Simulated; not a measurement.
[Co(NCO)Cl5]3- (CoCNCl5O³⁻), relaxed as a triplet with UKS PBE-D4/def2-SVP, starting from the PBE-D4/def2-SVP geometry of the charge -3 singlet. Force threshold 0.03 eV/Å.

A multiply charged anion in the gas phase is held together partly by the finite basis. Removing one electron lowers the energy by 2.80 eV at PBE0-D4/def2-TZVPD, so it isn't bound. The highest occupied level of the charge -3 triplet lies above zero (up to 7.15 eV). The electron is either unbound and held by the finite basis, or the level is raised by self-interaction error. At PBE-D4/def2-SVP a singlet of charge -3 lies 0.13 eV below the triplet, each at its own geometry.

Start:

```
atom    x (Å)    y (Å)    z (Å)
 Co1   0.1666  -0.2066  -0.7402
  N2  -0.2396   0.2919   1.0588
  C3  -0.4908   0.6071   2.1788
  O4  -0.7534   0.9348   3.3474
 Cl5   0.6694  -0.8226  -2.9658
 Cl6   2.1736   1.0567  -0.6135
 Cl7  -1.8496  -1.4589  -0.8260
 Cl8  -0.9949   1.7158  -1.5116
 Cl9   1.3188  -2.1181   0.0720
```

Task: Estimate the energy that the relaxation releases and the steps that it takes.

Result: 0.32 eV, in 12 steps; 88 s on 6 threads of Intel Xeon on a shared host. No frequencies were taken in this run, so the end may be a saddle point.

Task: Does the start keep its bonding and symmetry?

Result: By distances, no bond broke or formed. The bond that changes most is Co1–Cl6, from 2.37 to 2.49 Å (atoms count from 1). Point group C4v at the start, C4v at the end, both within 0.05 Å.

Task: Predict the relaxed structure.

Result: 
```xyz
9

Co    0.168   -0.208   -0.746
N    -0.236    0.290    1.049
C    -0.489    0.603    2.168
O    -0.752    0.929    3.333
Cl    0.660   -0.813   -2.925
Cl    2.272    1.119   -0.610
Cl   -1.948   -1.519   -0.830
Cl   -1.050    1.809   -1.550
Cl    1.375   -2.210    0.110
```
Bond lengths: 5 × Cl–Co 2.31 to 2.49 Å; 1 × Co–N 1.91 Å; 1 × C–N 1.19 Å; 1 × C–O 1.24 Å.
